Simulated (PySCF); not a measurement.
Isomers of [C7H11]+ (charge +1), one GFN2-xTB conformer each. Single-point energies are computed at PBE0/pcSseg-1 (PySCF, gas phase, no added dispersion term), electronic only.

**Question.** Rank them by PBE0/pcSseg-1 energy, lowest first (kcal/mol).
A. `[CH2:1]=[CH:2][C+:3]([CH3:4])[C:5](=[CH2:6])[CH3:7]` (charge +1) with C1–C2–C3–C4 -10°, C2–C3–C5–C6 27°
B. `[CH3:1][C@@H:2]1[CH2:3][CH:4]=[CH:5][CH+:6][CH2:7]1` (charge +1) with C1–C2–C3–C4 -79°, C2–C3–C4–C5 -20°, C4–C5–C6–C7 6°, C5–C6–C7–C2 20°
C. `[CH3:1][CH2:2][CH2:3][c:4]1[cH:5][c+:6]1[CH3:7]` (charge +1) with C1–C2–C3–C4 70°, C2–C3–C4–C5 5°
D. `[CH3:1][CH2:2][c:3]1[cH:4][c+:5]1[CH2:6][CH3:7]` (charge +1) with C1–C2–C3–C4 5°, C4–C5–C6–C7 -179°

**Answer.** B (0.0), D (16.4), C (17.1), A (17.4).

Neighbours under 5.0 kcal/mol apart (CCc1c[c+]1CC and CCCc1c[c+]1C; CCCc1c[c+]1C and C=C[C+](C)C(=C)C) can change places with a better method, another conformer or zero-point energy. GFN2-xTB itself gives, in the same order: 0.0, 26.8, 27.5, 23.8. Both levels put the same isomer lowest; measured from each level's own lowest isomer, the values differ by up to 10.4 kcal/mol (CCc1c[c+]1CC: 26.8 against 16.4).

**Question.** Which frontier levels and rotational constants go with these structures?

**Answer.** 
| SMILES | HOMO (eV, PBE0/pcSseg-1) | LUMO (eV) | A, B, C (MHz) |
| --- | --- | --- | --- |
| C[C@@H]1CC=C[CH+]C1 | -13.51 | -8.75 | 3784, 2824, 2120 |
| CCc1c[c+]1CC | -14.19 | -6.34 | 5672, 1407, 1160 |
| CCCc1c[c+]1C | -13.55 | -6.34 | 6899, 1300, 1204 |
| C=C[C+](C)C(=C)C | -12.70 | -8.59 | 4417, 1924, 1407 |

Time and hardware: 4 timed runs behind this (PBE0/pcSseg-1 NMR shielding; inputs of 18 atoms) took 18 to 51 s of wall time each, on one thread of Arm Neoverse N1 (where recorded). Some hosts were shared with other jobs.
